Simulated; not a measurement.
Reactions of Br$_{2}$ClIn, SMILES `[Cl][In]([Br])[Br]`.

Calculated with an electronic-structure code (gas phase, PBE0-D4/def2-TZVP geometries, no zero-point term in ΔE). CBS: MP2 limit from def2 TZ/QZ plus the TZ coupled-cluster correction, frozen cores. This one scheme is used for every species, atoms too. Functionals use def2-TZVPP. Open shells (•) are unrestricted, without spin–orbit coupling. Spin–orbit coupling would lower the free atoms: a little for Cl; clearly for Br; strongly for In. Elements past krypton have def2 core potentials. For Br, In outer-core shells are correlated without core-valence functions, so the limit isn't a true one: a few kJ/mol of doubt a bond, and 10 to 20 or more in all where bonds break to atoms. Scalar relativity is left out up to krypton. Each species was taken in one conformer, which may not be the lowest.

```
                                                 reaction  CCSD(T)/CBS(def2) (kcal/mol)
  `[Cl][In]([Br])[Br]` + HBr → `[Br][In]([Br])[Br]` + HCl                             ?
 `[Cl][In]([Br])[Br]` + CH₄ → `[CH3][In]([Cl])[Br]` + HBr                          31.8
  `[Cl][In]([Br])[Br]` + H₂O → `[OH][In]([Br])[Br]` + HCl                          20.0
                 `[Cl][In]([Br])[Br]` → 2 Br• + Cl• + In•                         226.4
  `[Cl][In]([Br])[Br]` + H₂S → `[SH][In]([Br])[Br]` + HCl                           3.7
`[Cl][In]([Br])[Br]` + CH₃OH → `C[O][In]([Cl])[Br]` + HBr                          25.3
  `[Cl][In]([Br])[Br]` + H₂O → `[OH][In]([Cl])[Br]` + HBr                          25.1
        `[Cl][In]([Br])[Br]` + H₂ → `[Br][InH][Br]` + HCl                             ?
   `[Cl][In]([Br])[Br]` + H–F → `[F][In]([Br])[Br]` + HCl                             ?
  `[Cl][In]([Br])[Br]` + HCl → `[Cl][In]([Cl])[Br]` + HBr                           5.2
```

(1) Fill in the missing values. (Best estimate.)

Largest T1 diagnostic: 0.015, for In•.

Answers

(1) Computed: `[Cl][In]([Br])[Br]` + HBr → `[Br][In]([Br])[Br]` + HCl: -5.2 kcal/mol; `[Cl][In]([Br])[Br]` + H₂ → `[Br][InH][Br]` + HCl: +20.3 kcal/mol; `[Cl][In]([Br])[Br]` + H–F → `[F][In]([Br])[Br]` + HCl: +14.9 kcal/mol.

Wall-clock times of runs on species here (2 to 8 atoms): PBE0-D4/def2-TZVPP single point (18 runs), 0.05 to 13 s each on 2 to 4 threads; CCSD(T)/def2-TZVPP single point (18 runs), 0.1 s to 4.3 min each on 2 to 4 threads, plus one NVIDIA H100 GPU for one of the runs; PBE0-D4/def2-TZVP relaxation (18 runs), 0.15 to 99 s each on 2 to 4 threads, plus one NVIDIA H100 GPU for one of the runs; PBE0-D4/def2-TZVP vibrational analysis (18 runs), 0.15 s to 3.6 min each on 2 to 4 threads, plus one NVIDIA H100 GPU for one of the runs. They ran on various AMD EPYC, Arm Neoverse and Intel Xeon processors (where recorded). Some hosts and some GPUs were shared, so the times are rough. The program was a development build.
